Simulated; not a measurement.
Results of a calculation; reference values are marked as such.
All-electron atom: the europium ion Eu+ in [Xe] 4f7 6s1. Level of theory: Dirac Kohn-Sham, PBEsol, spin-unpolarised, spherical densities, finite nucleus; open shells are shared between the two j in proportion to 2j + 1; Fermi nuclear charge, rms radius 5.1115 fm (a radial shooting solver on a logarithmic mesh with Libxc functionals).

Spin-orbit splittings of the eigenvalues, e(l+1/2) - e(l-1/2), with zeta = 2 splitting/(2l+1) and mean radii in bohr:

\begin{tabular}{lrrrrr}
shell & occ. & splitting (eV) & zeta (eV) & <r> j=l-1/2 & <r> j=l+1/2 \\ \hline
2p & 6 & 647.6 & 431.7 & 0.07908 & 0.08581 \\
3p & 6 & 132.0 & 87.99 & 0.2389 & 0.2518 \\
3d & 10 & 28.73 & 11.49 & 0.2236 & 0.2276 \\
4p & 6 & 29.18 & 19.45 & 0.5792 & 0.6087 \\
4d & 10 & 5.235 & 2.094 & 0.6484 & 0.6589 \\
4f & 7 & 0.6183 & 0.1767 & 0.9569 & 0.9760 \\
5p & 6 & 3.824 & 2.549 & 1.559 & 1.657 \\
\end{tabular}

The calculation behind this took 0.18 s (wall time) on one thread (processor not recorded).
